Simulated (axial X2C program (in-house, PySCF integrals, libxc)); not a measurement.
## Spin–orbit effects down a group: molecules with F, PBE0

Computed with an in-house relativistic program for diatomic molecules, spin-free (one-electron X2C) or two-component (2c: spin–orbit coupling with atomic mean-field Coulomb and Gaunt terms, which also bring small scalar terms), in Dyall basis sets with cores contracted in-house; open shells are unrestricted.

Basis sets: At dyall-cv3z, Br dyall-cv3z, F dyall-av3z, F dyall-v3z, I dyall-v3z, Ts dyall-cv3z.

```csv
molecule,spin-free state,Re (Å),ωe (cm⁻¹),De (eV),2c state,Re 2c (Å),ωe 2c (cm⁻¹),De 2c (eV)
BrF,"M_S = 0, Λ = 0",1.753,701.0,2.66,Ω = 0,1.756,696.1,2.57
IF,"M_S = 0, Λ = 0",1.916,636.1,2.83,Ω = 0,1.926,617.2,2.64
AtF,?,?,?,?,?,?,?,?
TsF,"M_S = 0, Λ = 0",2.101,560.4,2.90,Ω = 0,2.221,465.3,3.20
```

(1) Estimate the 2c Re and ωe of AtF as the mean of its neighbours in the table.

Each entry is the lowest single determinant of a limited PBE0 search at one distance. De goes to single-determinant-based atoms at the same level (for ions the charge split of lowest energy) and is withheld (n/a) where an atom does not fit its ground term or J level. Main or longest-lived isotopes. Some light 2c atoms are not at their ground J level, so De misses part of their lowering (0.04 eV or less). The functionals have no current term, which raises determinants with orbital currents.

Results:

(1) Re ≈ 2.074 Å, ωe ≈ 541.2 cm⁻¹. The PBE0 runs give the row below, so the estimate misses by 0.024 Å and 18.9 cm⁻¹.

```tsv
molecule	spin-free state	Re (Å)	ωe (cm⁻¹)	De (eV)	2c state	Re 2c (Å)	ωe 2c (cm⁻¹)	De 2c (eV)
AtF	M_S = 0, Λ = 0	1.996	592.1	2.87	Ω = 0	2.050	522.4	2.65
```

Run times: 8 timed runs behind this (inputs of 2 atoms) took 1.9 to 9.1 s of wall time each (median 5.5 s), on 1 to 2 threads of various Arm Neoverse and Intel Xeon processors. The hosts were shared with other jobs.
